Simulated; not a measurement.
The numbers below are computed, except where a source is named.
The nuclear charge of neutral berkelium is varied continuously with 97 electrons held in [Rn] 5f9 7s2. Code: a radial shooting solver on a logarithmic mesh with Libxc functionals. Model: Dirac Kohn-Sham, PBE, spin-unpolarised, spherical densities, finite nucleus; open shells are shared between the two j in proportion to 2j + 1; Fermi nuclear charge, rms radius 5.82 fm (estimated from 0.836 A^(1/3) + 0.57 fm). By the Hellmann-Feynman theorem dE/dZ = E(electron-nucleus)/Z, the electronic potential at the nucleus (averaged over a nucleus of fixed radius).

Z = 96.8: E (hartree) -32025.8216; E(electron-nucleus)/Z (hartree) -864.639; HOMO 5f7/2; e(HOMO) (eV) -0.830; <r> HOMO (bohr) 1.323
Z = 96.9: E (hartree) -32112.3687; E(electron-nucleus)/Z (hartree) -866.303; HOMO 5f7/2; e(HOMO) (eV) -1.819; <r> HOMO (bohr) 1.302
Z = 97: E (hartree) -32199.0822; E(electron-nucleus)/Z (hartree) -867.968; HOMO 5f7/2; e(HOMO) (eV) -2.859; <r> HOMO (bohr) 1.284
Z = 97.1: E (hartree) -32285.9623; E(electron-nucleus)/Z (hartree) -869.635; HOMO 5f7/2; e(HOMO) (eV) -3.944; <r> HOMO (bohr) 1.267
Z = 97.2: E (hartree) -32373.0092; E(electron-nucleus)/Z (hartree) -871.303; HOMO 5f7/2; e(HOMO) (eV) -5.070; <r> HOMO (bohr) 1.252
Z = 97.3: E (hartree) -32460.2231; E(electron-nucleus)/Z (hartree) -872.974; HOMO 7s1/2; e(HOMO) (eV) -5.812; <r> HOMO (bohr) 3.772
Z = 97.4: E (hartree) -32547.6041; E(electron-nucleus)/Z (hartree) -874.647; HOMO 7s1/2; e(HOMO) (eV) -6.471; <r> HOMO (bohr) 3.708
Z = 97.5: E (hartree) -32635.1526; E(electron-nucleus)/Z (hartree) -876.322; HOMO 7s1/2; e(HOMO) (eV) -7.147; <r> HOMO (bohr) 3.648
Z = 97.6: E (hartree) -32722.8687; E(electron-nucleus)/Z (hartree) -878.000; HOMO 7s1/2; e(HOMO) (eV) -7.840; <r> HOMO (bohr) 3.591
Z = 97.7: E (hartree) -32810.7526; E(electron-nucleus)/Z (hartree) -879.680; HOMO 7s1/2; e(HOMO) (eV) -8.549; <r> HOMO (bohr) 3.537
Z = 97.8: E (hartree) -32898.8047; E(electron-nucleus)/Z (hartree) -881.362; HOMO 7s1/2; e(HOMO) (eV) -9.273; <r> HOMO (bohr) 3.486
Z = 97.9: E (hartree) -32987.0251; E(electron-nucleus)/Z (hartree) -883.047; HOMO 7s1/2; e(HOMO) (eV) -10.013; <r> HOMO (bohr) 3.438
Z = 98: E (hartree) -33075.4142; E(electron-nucleus)/Z (hartree) -884.735; HOMO 7s1/2; e(HOMO) (eV) -10.767; <r> HOMO (bohr) 3.391

The central difference of E at Z = 97 is -867.968 hartree, to compare with the third column; the second derivative is -16.7 hartree.

Time and hardware: 13 timed runs behind this took 0.16 to 0.23 s of wall time each (median 0.17 s), on one thread (processor not recorded).
